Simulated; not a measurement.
Basis-set series for CH₆Al₂Si. Total charge 0; spin multiplicity 1. The bonds changed during the relaxation, so this is another structure than the one it started from. All single points use the PBE0-D4/def2-TZVP geometry.

```xyz
10

Al    1.196    1.123   -0.493
C    -0.559    0.722   -0.007
Al    0.010   -1.139   -0.835
Si   -0.783   -0.628    1.286
H     1.698   -0.487   -0.789
H     2.254    2.210   -0.905
H    -1.347    1.456   -0.168
H    -0.139   -1.886   -2.218
H    -0.105   -0.468    2.602
H    -2.225   -0.904    1.528
```

```json
{"functional": "PBE0-D4", "basis": "def2-SVP", "functions": "98", "energy (Eh)": "-815.34632", "HOMO (eV)": "-6.05", "LUMO (eV)": "-1.66"}
{"functional": "PBE0-D4", "basis": "def2-TZVPP", "functions": "241", "energy (Eh)": "-815.66195", "HOMO (eV)": "-6.03", "LUMO (eV)": "-1.69"}
{"functional": "ωB97M-V", "basis": "def2-SVP", "functions": "98", "energy (Eh)": "-815.65087", "HOMO (eV)": "-7.93", "LUMO (eV)": "0.06"}
{"functional": "ωB97M-V", "basis": "def2-TZVPP", "functions": "241", "energy (Eh)": "-815.96855", "HOMO (eV)": "-7.95", "LUMO (eV)": "-0.06"}
```

(1) Give the rows for def2-QZVPP. (Best estimate.)

Answers

(1) The calculation gave: 
```tsv
functional	basis	functions	energy (Eh)	HOMO (eV)	LUMO (eV)
PBE0-D4	def2-QZVPP	447	-815.68867	-6.03	-1.72
ωB97M-V	def2-QZVPP	447	-815.99422	-7.95	-0.20
```

Program: an electronic-structure code.

Wall-clock times of runs on this molecule (10 atoms): PBE0-D4/def2-SVP single point, 1.9 s; wB97M-V/def2-SVP single point, 11 s; B97M-V/def2-TZVPP single point, 16 s; wB97M-V/def2-TZVPP single point, 21 s; wB97M-V/def2-QZVPP single point, 40 s; PBE0-D4/def2-TZVP vibrational analysis, 3.6 min. They ran on 2 threads of Arm Neoverse V1. The hosts were shared, and the program was a development build.
